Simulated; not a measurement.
Consider the hydrogenolysis of a C–N bond: `NC#CC[SiH3]` + H₂ → `C#CC[SiH3]` + NH₃.

Isolated molecules relaxed with PBE0-D4/def2-TZVP; ΔE leaves out vibrations. CCSD(T)/CBS is the MP2 limit (def2-TZVPP, def2-QZVPP) plus CCSD(T) − MP2 in def2-TZVPP, frozen cores. This one scheme is used for every species. DFT in def2-TZVPP. B3LYP here is the variant with VWN-RPA as its local correlation; programs differ in this. Each species was taken in one conformer, which may not be the lowest.

```csv
level,ΔE (kJ/mol),difference from CCSD(T)/CBS
PBE0-D4,-70.6,18.0
r2SCANh-D4,-73.5,15.1
r2SCAN0-D4,-74.9,13.7
ωB97M-V,-80.5,8.1
B2PLYP,-82.6,6.0
PBE-QIDH,-78.6,10.0
revPBE,-72.3,16.3
BLYP,-77.3,11.3
r2SCAN,-73.3,15.3
B3LYP,-79.5,9.1
CAM-B3LYP,-80.0,8.6
RPA@PBE/def2-TZVPP,-86.4,2.2
CCSD/def2-SVP,-76.0,12.6
HF/def2-TZVPP,-95.4,-6.8
SCS-MP2/def2-TZVPP,-87.3,1.3
CCSD/CBS(def2),-91.7,-3.1
CCSD(T)/CBS,-88.6,0
```

Task: What do rigid-rotor, harmonic-oscillator terms from PBE0-D4/def2-TZVP frequencies (298.15 K, 1 bar) make of the CCSD(T)/CBS value? (Estimate.)

Result: the program gave: ΔZPE = +18.1 kJ/mol, ΔH = -73.6 kJ/mol, ΔS = 22 J/(mol·K), ΔG = -80.2 kJ/mol.

Largest T1 diagnostic among the species: 0.012.

In def2-TZVPP, CCSD(T) changes the Hartree–Fock value by +7.8 kJ/mol (the triples alone add +3.1 kJ/mol) and MP2 changes it by +11.5 kJ/mol. The D4 term adds +4.7 kJ/mol with B3LYP and +2.6 kJ/mol with PBE0; it sums over pairs of atoms, weighted by their polarisabilities, and B3LYP, whose exchange is more repulsive, gets the larger term. Leaving LDA and LC-ωPBE aside and taking each functional with its dispersion term where it has one, the values, not all of them listed here, spread over 18.9 kJ/mol, from B2PLYP to revPBE-D4. LDA lies +13.9 kJ/mol from PBE without D4.

CCSD(T)/CBS has its own doubt, a few kJ/mol and more with outer-core shells, so smaller differences from it don't rank the levels.

Wall times of runs on species here (2 to 12 atoms): revPBE-D4/def2-TZVPP single point (4 runs), 0.1 to 1.9 s each; PBE-D4/def2-TZVPP single point (4 runs), 0.1 to 2.1 s each; r2SCAN0-D4/def2-TZVPP single point (4 runs), 0.15 to 3.7 s each; wB97M-V/def2-TZVPP single point (4 runs), 0.15 to 8.5 s each; PBE0-D4/def2-TZVP relaxation (4 runs), 0.15 to 25 s each; PBE0-D4/def2-TZVP vibrational analysis (4 runs), 0.15 s to 2.2 min each. They ran on 2 to 4 threads of various AMD EPYC processors (where recorded). Some hosts were shared, and the program was a development build.
